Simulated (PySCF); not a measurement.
## Electron correlation in Fr⁴⁷⁺ (francium, charge +47)

[Kr] 4d4, high-spin 5D determinant. Computed with PySCF 2.14 in an even-tempered Gaussian basis (18 s from 5.9 bohr⁻², ratio 2.5; 14 p from 7.6 bohr⁻², ratio 2.5; 8 d from 7.6 bohr⁻², ratio 2.5; 4 f from 33 bohr⁻², ratio 2.7; 3 g from 49 bohr⁻², ratio 2.7), with the spin-free X2C one-electron Hamiltonian (Gaussian nucleus). Frozen: [Ar] 3d10; 12 electrons correlated; the 36 highest virtual orbitals of each spin left out.

| level | correlation energy (mhartree) |
| --- | --- |
| CCSD | -311.26 |
| (T) | -0.87 |
| CCSD(T) | -312.13 |

Diagnostics: T1 = 0.00034, D1 = 0.0009, largest double amplitude 0.019.

Spin-orbit coupling is strong in this species (close to jj coupling), so the high-spin LS determinant is a model state, not a physical level.

Cost of the coupled-cluster step: 130 s of wall time on 1 thread of Neoverse-V1 (shared host), for 12 correlated electrons.

Iterations:

```
CC2 = 0
CCSD nocc = (np.int64(8), np.int64(4)), nmo = (105, 105)
frozen orbitals [[0, 1, 2, 3, 4, 5, 6, 7, 8, 9, 10, 11, 12, 13, 119, 120, 121, 122, 123, 124, 125, 126, 127, 128, 129, 130, 131, 132, 133, 134, 135, 136, 137, 138, 139, 140, 141, 142, 143, 144, 145, 146, 147, 148, 149, 150, 151, 152, 153, 154], [0, 1, 2, 3, 4, 5, 6, 7, 8, 9, 10, 11, 12, 13, 119, 120, 121, 122, 123, 124, 125, 126, 127, 128, 129, 130, 131, 132, 133, 134, 135, 136, 137, 138, 139, 140, 141, 142, 143, 144, 145, 146, 147, 148, 149, 150, 151, 152, 153, 154]]
max_cycle = 100
direct = 0
conv_tol = 1e-08
conv_tol_normt = 1e-06
diis_space = 8
diis_start_cycle = 0
Init t2, MP2 energy = -0.2987687878951
Init E_corr(UCCSD) = -0.298768787896382
cycle = 1  E_corr(UCCSD) = -0.309955122314957  dE = -0.0111863344  norm(t1,t2) = 0.00557947
cycle = 2  E_corr(UCCSD) = -0.311113814451395  dE = -0.00115869214  norm(t1,t2) = 0.000708801
cycle = 3  E_corr(UCCSD) = -0.311262707291291  dE = -0.00014889284  norm(t1,t2) = 0.000109525
cycle = 4  E_corr(UCCSD) = -0.31126043004514  dE = 2.27724615e-06  norm(t1,t2) = 4.26027e-06
cycle = 5  E_corr(UCCSD) = -0.311260407646597  dE = 2.23985435e-08  norm(t1,t2) = 1.72925e-07
cycle = 6  E_corr(UCCSD) = -0.31126041132285  dE = -3.67625363e-09  norm(t1,t2) = 1.22222e-08
UCCSD converged
E(UCCSD) = -22735.95065034791  E_corr = -0.3112604113228502
UCCSD(T) correction = -0.000871276326831267
```

At this charge the one-electron X2C treatment keeps the bare 1/r₁₂, with no two-electron picture change or Breit term. The effect here is smaller than on the frozen 1s shell; and a scalar Hamiltonian misses the large spin-orbit splitting of the p shells, which matters for ns² → np² pairs.

Spin-orbit coupling is strong in this species, so the high-spin LS determinant is a model state.
